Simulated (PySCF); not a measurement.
B(H)(Cl)2(HNMe2) (C2H8BCl2N), SMILES CNC.ClBCl (of its parts, which are bonded in the computed structure), neutral, multiplicity 1.

Geometry optimised at PBE0-D3(BJ)/def2-SVP. The structure was generated by enumeration; whether it is a known compound was not checked.

All values below come from TDDFT-B3LYP/def2-SVPD in PySCF.

Vertical excitations. 

Computed lowest excited states:
```csv
state,energy (eV),λ (nm),f,main pairs
S1,6.39,194,0.005,HOMO→LUMO 96 %
S2,6.58,188,0.013,HOMO−1→LUMO 96 %
S3,6.95,178,0.001,HOMO−2→LUMO 94 %
S4,7.23,172,0.033,HOMO−3→LUMO 96 %
S5,7.32,169,0.024,HOMO→LUMO+1 89 %
S6,7.51,165,0.011,"HOMO−1→LUMO+1 62 %, HOMO→LUMO+2 29 %"
S7,7.54,164,0.033,"HOMO→LUMO+2 62 %, HOMO−1→LUMO+1 29 %"
S8,7.69,161,0.004,"HOMO→LUMO+3 57 %, HOMO−1→LUMO+2 32 %"
S9,7.74,160,0.022,"HOMO−1→LUMO+2 54 %, HOMO→LUMO+3 34 %"
S10,7.83,158,0.009,HOMO−2→LUMO+1 79 %
T1,6.33,196,0,HOMO→LUMO 96 %
T2,6.53,190,0,HOMO−1→LUMO 96 %
T3,6.89,180,0,HOMO−2→LUMO 93 %
T4,7.11,174,0,HOMO−3→LUMO 89 %
```
Triplets are in the Tamm–Dancoff approximation, which puts them higher than full response would, so one can lie above its singlet here.
